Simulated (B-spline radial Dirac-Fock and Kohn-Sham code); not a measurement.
Method: Dirac-Fock energy differences between relaxed states, corrected for Breit and QED terms. Computed with a B-spline atomic structure program. Electron correlation is not included.

**Question.** Identify the element and charge state from the binding energies below (tabulated ground configuration; the least bound level is included).

| level | binding energy (eV) |
| --- | --- |
| K | 84614.5 |
| L1 | 16374.6 |
| L2 | 15732.4 |
| M1 | 5073.5 |
| M3 | 4351.5 |
| N2 | 2020.7 |
| N4,5 | 1674.3 |

**Answer.** Hg³⁶⁺: Z = 80 with 44 electrons, [Kr] 4d8. The hydrogen-like estimate √(E/Ry) = 78.9 for the K level lies 1.1 below Z (screening lowers it, relativity raises it); the outermost level, at 1674.3 eV, fixes the charge.

**Question.** Identify the element and charge state from the binding energies below (tabulated ground configuration; the least bound level is included).

```
level  binding energy (eV)
2p1/2              28585.3
3p3/2               7921.4
3d5/2               7038.0
4p1/2               4091.0
4p3/2               3670.2
4d3/2               3374.2
4d5/2               3293.8
```

**Answer.** Es⁵³⁺: Z = 99 with 46 electrons, [Kr] 4d10.
